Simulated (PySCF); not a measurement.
# A series of derivatives of ethynylsilane

Parent skeleton `[CH:1]#[C:2][SiH3:3]`; one hydrogen on atom 3 is replaced by X. Hydrogens on one atom are averaged.

A single conformation, no relativistic terms, no solvent model, one averaged value for each set of equivalent atoms. Structure optimised with GFN2-xTB; NMR shieldings at PBE0/pcSseg-1/GIAO; PySCF 2.14.

δ = σ(ref) − σ, references computed at the same level: ¹³C (186.93 ppm) and ²⁹Si (349.16 ppm) and ¹H (31.72 ppm) against TMS.

Parent (X = H): C1 105.4, C2 82.8, Si3 -98.4, H(C1) 1.87, H(Si3) 4.22 ppm. Effects are Δδ = δ(X) − δ(H), positive for deshielding.

Problem. Give Δδ (ppm) for X = SCH3, CH=NMe, Ph, CH2CN, CHCl2, NMe2, COCF3.

Solution. 
```
     X                  SMILES    C1    C2    Si3  H(C1)  H(Si3)
  SCH3             C#C[SiH2]SC  -0.1  +2.2  +47.2  +0.20   +0.70
CH=NMe         C#C[SiH2]/C=N\C  +2.0  +1.7   +1.5  +0.25   +0.34
    Ph       C#C[SiH2]c1ccccc1  -0.3  +3.7  +31.3  +0.18   +0.87
 CH2CN           C#C[SiH2]CC#N  +1.3  +1.8  +32.7  +0.15   +0.41
 CHCl2        C#C[SiH2]C(Cl)Cl  +1.1  +1.0  +40.6  +0.15   +0.26
  NMe2          C#C[SiH2]N(C)C  -2.5  +5.4  +45.5  +0.06   +0.73
 COCF3  C#C[SiH2]C(=O)C(F)(F)F  +5.4  -3.2  +17.6  +0.41   +0.47
```

Problem. Which position responds most, and to which substituents?

Solution. Si3: from +1.5 ppm with CH=NMe to +47.2 ppm with SCH3.

Run times: 8 timed runs behind this (PBE0/pcSseg-1 NMR shielding; inputs of 7 to 17 atoms) needed 3.4 s to 2 min of wall time each (median 37 s), on one thread of Intel Xeon at 2.5 GHz or Intel Xeon at 2.7 GHz (where recorded). Some hosts were shared, so the times are rough.
